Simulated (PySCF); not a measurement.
Here is a job for PySCF.
```python
from pyscf import gto, scf, mcscf
import numpy

mol = gto.M(
    atom='''
B    -1.256358   -0.060090   -0.395462
H    -1.871407   -0.515317    0.554062
H    -1.831841    0.928966   -0.820393
H    -1.133779   -0.901339   -1.274900
O     1.265941   -0.171068    0.276942
C     0.165215    0.359448    0.217168
''',
    basis='cc-pvdz',
    charge=-1,
    spin=1,
    verbose=4,
)

mf = scf.ROHF(mol)
mf.kernel()
mc = mcscf.CASSCF(mf, 6, 7)
mc.fix_spin_(ss=0.75)
mc.kernel()
occ = numpy.linalg.eigvalsh(mc.fcisolver.make_rdm1(mc.ci, mc.ncas, mc.nelecas))[::-1]
ss = mc.fcisolver.spin_square(mc.ci, mc.ncas, mc.nelecas)[0]
print('natural occupations', occ.round(4), ' <S^2>', round(ss, 4))
```

### Question
Predict the total energy from PySCF with CASSCF(7,6)/cc-pVDZ.

### Answer
-139.1779 Eh

### Question
Predict the natural occupations of the active orbitals from CASSCF(7,6)/cc-pVDZ.

### Answer
1.98, 1.98, 1.94, 1.02, 0.06, 0.02

### Question
What is the computed number of basis functions (CASSCF(7,6)/cc-pVDZ)?

### Answer
57

### Question
What nuclear repulsion energy does CASSCF(7,6)/cc-pVDZ give?

### Answer
54.1855 Eh

A gas-phase anion may not be bound at this level; its values then depend on the basis.

These values belong to the state on which the SCF converged, which isn't shown to be the lowest.

### Question
Roughly what does it cost on one core?

### Answer
around 16 core-seconds (rough).
